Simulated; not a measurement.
Spin states of [Mo(O)2Cl2]+, started from a rough parent molecule geometry. Each multiplicity (2, 4) was relaxed separately from this start (or a copy with other small noise):

```xyz
5

Mo     0.1655    -0.0363     0.0295
O      1.3001    -0.5672    -0.9395
O      0.5778     0.2334     1.5822
Cl    -0.5950     1.8137    -0.7288
Cl    -1.4484    -1.4435     0.0565
```

Charge 1. Energies are electronic, without zero-point terms. Only these multiplicities were tried. The multiplicity alone is fixed; the spatial state is the one that the search reached.

Task: Which multiplicity is lowest with r2SCAN/def2-TZVP with def2 ECPs (unrestricted), and by how much?

Result: Doublet < quartet. The doublet lies lowest; the quartet follows 61.4 kcal/mol above it.

```json
[
 {"state": "doublet", "ΔE (kcal/mol)": "0.0", "<S²>": "0.79", "point group": "Cs", "bonding": "same bonds, tetrahedral", "Hessian": "minimum"},
 {"state": "quartet", "ΔE (kcal/mol)": "61.4", "<S²>": "3.76", "point group": "Cs", "bonding": "same bonds, four-coordinate with largest angles of 118° and 118°, with a short Cl···Cl contact of 2.66 Å", "Hessian": "minimum"}
]
```

- doublet: distances Mo1–O2 1.688 Å, Mo1–O3 1.768 Å, Mo1–Cl4 2.182 Å, Mo1–Cl5 2.182 Å; angles at Mo1 100, 111, 111, 111, 111, 113°.
- quartet: distances Mo1–O2 1.839 Å, Mo1–O3 1.655 Å, Mo1–Cl4 2.320 Å, Mo1–Cl5 2.320 Å; angles at Mo1 70, 112, 112, 118, 118, 118°.

Spin–orbit coupling is left out, which matters for heavy atoms.
